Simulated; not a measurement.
The numbers below are computed, except where a source is named.
Problem. Species: Th3+. Configuration: [Rn] 5f1. Code: a radial shooting solver on a logarithmic mesh with Libxc functionals. Model: Dirac Kohn-Sham, BLYP, spin-unpolarised, spherical densities, finite nucleus; open shells fill j = l - 1/2 first; Fermi nuclear charge, rms radius 5.7848 fm.

Spin-orbit splittings of the eigenvalues, e(l+1/2) - e(l-1/2), with zeta = 2 splitting/(2l+1) and mean radii in bohr:

| shell | occ. | splitting (eV) | zeta (eV) | <r> j=l-1/2 | <r> j=l+1/2 |
|---|---|---|---|---|---|
| 2p | 6 | 3433 | 2289 | 0.04745 | 0.05741 |
| 3p | 6 | ? | ? | 0.1430 | 0.1610 |
| 3d | 10 | 161.4 | 64.57 | 0.1390 | 0.1443 |
| 4p | 6 | 202.7 | 135.1 | 0.3303 | 0.3664 |
| 4d | 10 | 37.49 | 15.00 | 0.3643 | 0.3753 |
| 4f | 14 | 9.556 | 2.730 | 0.3677 | 0.3732 |
| 5p | 6 | 46.40 | 30.94 | 0.7291 | 0.8088 |
| 5d | 10 | 6.787 | 2.715 | 0.9169 | 0.9459 |
| 5f | 1 | 0.6286 | 0.1796 | 1.577 | 1.616 |
| 6p | 6 | 7.739 | 5.159 | 1.725 | 1.938 |

Estimate the 3p splitting.

Solution. 786.3 eV (zeta = 524.2 eV).

Cost: the run behind this took 0.16 s of wall time on one thread (processor not recorded).
